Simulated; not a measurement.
`CO[CH2][ZnH]`. Charge 0, multiplicity 1.

Cartesian coordinates in Å:
```
C 1.3758 -0.7470 0.4703
O 0.3424 0.1891 0.6011
C -0.5900 0.1172 -0.4637
Zn -1.9610 1.4831 -0.1305
H 2.0465 -0.6283 1.3232
H 0.9860 -1.7751 0.4617
H 1.9447 -0.5884 -0.4572
H -1.0302 -0.8919 -0.5192
H -0.0824 0.2813 -1.4284
H -3.0318 2.5600 0.1427
```

(1) What are the harmonic wavenumbers in cm⁻¹ at PBE0-D4/def2-TZVP (finite differences of forces, unscaled)? (An estimate is asked.)

(2) Is this a minimum?

(3) Give the ideal-gas thermochemistry at 298.15 K and 1 bar (rigid rotor, harmonic oscillator; point group Cs, symmetry number 1).

(4) And at 400, 500, 600, 800 and 1000 K?

(5) Rotational constants (cm⁻¹)?

Answers

(1) The program gave: 96, 138, 233, 329, 434, 471, 631, 713, 969, 1162, 1174, 1189, 1234, 1271, 1456, 1475, 1476, 1502, 1897, 2955, 2982, 2987, 3031, 3123.

(2) Yes, all 24 modes are real.

(3) Zero-point energy 197.0 kJ/mol; H(298) − E = 215.3 kJ/mol; entropy 325.6 J/(mol·K), of which translation 167.6, rotation 107.2, vibration 50.8; G(298) − E = 118.2 kJ/mol. Modes under 100 cm⁻¹ are hindered rotations or soft bends, so the harmonic entropy is rough.

(4) 
```json
{"T (K)": "400", "H − E (kJ/mol)": "225.4", "S (J/mol/K)": "354.6", "G − E (kJ/mol)": "83.6"}
{"T (K)": "500", "H − E (kJ/mol)": "237.0", "S (J/mol/K)": "380.4", "G − E (kJ/mol)": "46.8"}
{"T (K)": "600", "H − E (kJ/mol)": "250.1", "S (J/mol/K)": "404.2", "G − E (kJ/mol)": "7.6"}
{"T (K)": "800", "H − E (kJ/mol)": "279.9", "S (J/mol/K)": "446.9", "G − E (kJ/mol)": "-77.6"}
{"T (K)": "1000", "H − E (kJ/mol)": "313.5", "S (J/mol/K)": "484.3", "G − E (kJ/mol)": "-170.8"}
```

(5) 0.9844, 0.06096, 0.05866.

Wall times of runs on this molecule (10 atoms): PBE0-D4/def2-TZVP relaxation, 25 s; PBE0-D4/def2-TZVP vibrational analysis, 98 s. They ran on 4 threads of Arm Neoverse V2. The hosts were shared, and the program was a development build.
